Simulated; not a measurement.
Reactions of C6H15Ga (`C[CH](C)[GaH][CH](C)C`).

Isolated molecules relaxed with PBE0-D4/def2-TZVP; ΔE leaves out vibrations. CBS: MP2 limit from def2 TZ/QZ plus the TZ coupled-cluster correction, frozen cores. This one scheme is used for every species. DFT in def2-TZVPP. Elements past krypton have def2 core potentials. For Ga, In, Sn outer-core shells are correlated without core-valence functions, which leaves a few kJ/mol of doubt a bond. Scalar relativity is left out up to krypton. Each species was taken in one conformer, which may not be the lowest.

| reaction | HF/CBS(def2) (eV) | ωB97X-V (eV) |
| --- | --- | --- |
| `C[CH](C)[GaH][CH](C)C` + `CC(=O)C(C)(C)C(C)C` → `C[CH](C)[Ga]([CH](C)C)[CH](C)C` + `CC(=O)C(C)C` | -0.16 | -0.05 |
| `C[CH](C)[GaH][CH](C)C` + `[OH][Sn][F]` → `CC(C)[O][Sn][F]` + `C[CH](C)[GaH2]` | 0.13 | 0.24 |
| `C[CH](C)[GaH][CH](C)C` + `[NH2][InH][NH2]` → `C[CH](C)[In]([NH2])[NH2]` + `C[CH](C)[GaH2]` | 0.10 | 0.13 |
| `C[CH](C)[GaH][CH](C)C` + `O[Si]F` → `CC(C)O[Si]F` + `C[CH](C)[GaH2]` | 0.11 | 0.29 |
| `C[CH](C)[GaH][CH](C)C` + `[OH][SnH2][F]` → `C[CH](C)[GaH2]` + `CC(C)[O][SnH2][F]` | 0.20 | 0.33 |
| `C[CH](C)[GaH][CH](C)C` + `O[SiH](F)F` → `CC(C)O[SiH](F)F` + `C[CH](C)[GaH2]` | 0.15 | 0.35 |
| `C[CH](C)[GaH][CH](C)C` + `C#CBO` → `C[CH](C)[Ga]([OH])[CH](C)C` + `BC#C` | 0.67 | 0.65 |

(1) Give the CCSD(T)/CBS values in the same order. (Estimate.)

Largest T1 diagnostic: 0.018, for `[OH][Sn][F]`.

Results:

(1) The program gave: -0.10, 0.38, 0.10, 0.45, 0.46, 0.52, 0.62 eV.

Wall times of runs on species here (4 to 31 atoms): PBE0-D4/def2-TZVPP single point (18 runs), 0.7 to 16 s each on 2 to 11 threads, plus one NVIDIA H100 GPU for 9 of the runs; PBE0-D4/def2-TZVP vibrational analysis (7 runs), 15 s to 2.5 min each on 2 to 4 threads. They ran on various AMD EPYC, Arm Neoverse and Intel Xeon processors (where recorded). Some hosts and some GPUs were shared with other jobs. The program was a development build.
